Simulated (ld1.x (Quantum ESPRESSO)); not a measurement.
# Plane-wave convergence, PAW potential for nitrogen (N)

ld1.x (Quantum ESPRESSO) 7.5 input, shortened:

```
&input
   title='N', zed=7., rel=0, dft='BLYP', iswitch=3,
   config='[He] 2s2 2p3 3d-2'
 /
 &inputp
   pseudotype=3, lpaw=.true., tm=.true., lloc=-1, rcloc=1.75,
   nlcc=.true., new_core_ps=.true.,
   which_augfun='BESSEL', rmatch_augfun=0.45
 /
5
2S  1  0   2.00   0.00  0.60  0.80  0.0
2S  1  0   0.00  -0.55  0.60  0.80  0.0
2P  2  1   3.00   0.00  1.95  2.50  0.0
2P  2  1   0.00  -0.10  1.95  2.50  0.0
3D  3  2  -2.00   0.45  1.70  2.00  0.0
 &test
   configts(1)='2s2 2p3'
 /
```

The pseudo-atom Hamiltonian at the reference potential is diagonalised in spherical Bessel functions j_l(qr) that vanish at 20 bohr, with q² up to the cutoff. All-electron valence levels (Ry): 2s -1.3540, 2p -0.5195.

Q: How do the lowest levels (Ry) of each channel move with the cutoff, and are there ghosts?

A:

| cutoff (Ry) | s #1 | p #1 | p #2 | d #1 | f #1 | Σ f·Δε (mRy) |
| --- | --- | --- | --- | --- | --- | --- |
| 8 | -1.2285 | -0.5092 | 0.0304 | 0.0733 | 0.1185 | 282.0 |
| 12 | -1.2314 | -0.5191 | 0.0295 | 0.0732 | 0.1185 | 246.6 |
| 15 | -1.2391 | -0.5194 | 0.0293 | 0.0732 | 0.1184 | 230.3 |
| 21 | -1.2750 | -0.5195 | 0.0292 | 0.0732 | 0.1184 | 158.2 |
| 25 | -1.2913 | -0.5195 | 0.0292 | 0.0732 | 0.1184 | 125.5 |
| 35 | -1.3302 | -0.5195 | 0.0292 | 0.0732 | 0.1184 | 47.6 |
| 45 | -1.3464 | -0.5195 | 0.0292 | 0.0732 | 0.1184 | 15.1 |
| 50 | -1.3508 | -0.5195 | 0.0292 | 0.0732 | 0.1184 | 6.4 |
| 60 | -1.3532 | -0.5195 | 0.0292 | 0.0732 | 0.1184 | 1.7 |
| 70 | -1.3537 | -0.5195 | 0.0292 | 0.0732 | 0.1184 | 0.6 |
| 90 | -1.3537 | -0.5195 | 0.0292 | 0.0732 | 0.1184 | 0.5 |
| 400 | -1.3540 | -0.5195 | 0.0292 | 0.0732 | 0.1184 | 0.0 |

Result: no extra level below or beside the all-electron valence levels (s, p, d, f tested); 10 mRy is reached at 50 Ry and 1 mRy at 70 Ry.

Test run stopped at test 3 of 7 (negative rho).

Run time: the run behind this took 1.3 s of wall time on one thread (processor not recorded).
